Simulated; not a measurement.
Program: an electronic-structure code. Geometries: PBE0-D4/def2-TZVP. ΔE: electronic, gas phase. CCSD(T)/CBS adds triple-zeta CCSD(T) − MP2 to the extrapolated MP2 energy (def2 sets, frozen cores). Functionals use def2-TZVPP. Elements past krypton have def2 core potentials. For In outer-core shells are correlated without core-valence functions, which leaves a few kJ/mol of doubt a bond. Each species was taken in one conformer, which may not be the lowest.

`C[SiH2]C(N)=O` + `C[O][InH][O]C` → `C[O][In]([CH3])[O]C` + `NC(=O)[SiH3]`  (formal exchange of groups at a C–Si bond)

Is it downhill or uphill in electronic energy at CCSD(T)/CBS, and by how much? (Estimate.)

The program gave: Uphill: ΔE = +14.8 kJ/mol.

What do these levels give: PBE-D4, revPBE-D4, r2SCAN-D4, PBE0-D4, r2SCAN0-D4, BHLYP-D4, CAM-B3LYP-D4, PBE, PBE0, r2SCANh, RPA@PBE/def2-TZVPP, CCSD/def2-SVP? (An estimate is asked.)

Computed: PBE-D4 19.3, revPBE-D4 20.3, r2SCAN-D4 23.3, PBE0-D4 21.7, r2SCAN0-D4 24.2, BHLYP-D4 20.1, CAM-B3LYP-D4 21.4, PBE 18.9, PBE0 21.4, r2SCANh 23.7, RPA@PBE/def2-TZVPP 13.1, CCSD/def2-SVP 16.0 kJ/mol.

Largest T1 diagnostic among the species: 0.017.

Leaving LDA and LC-ωPBE aside and taking each functional with its dispersion term where it has one, the values, not all of them listed here, spread over 16.2 kJ/mol, from BLYP-D4 to B97M-V. LDA lies +8.3 kJ/mol from PBE without D4. From BLYP to BHLYP (50 % exact exchange), in def2-TZVPP and without D4, ΔE moves by +6.0 kJ/mol.

Wall-clock times of runs on species here (9 to 15 atoms): revPBE-D4/def2-TZVPP single point (4 runs), 2 to 4.2 s each on 2 to 4 threads, plus one NVIDIA H100 GPU for one of the runs; PBE0-D4/def2-TZVP vibrational analysis (4 runs), 1.9 to 5.5 min each on 2 to 4 threads, plus one NVIDIA H100 GPU for one of the runs. They ran on AMD EPYC 7R13 or Arm Neoverse V1 (where recorded). Some hosts and some GPUs were shared, and the program was a development build.
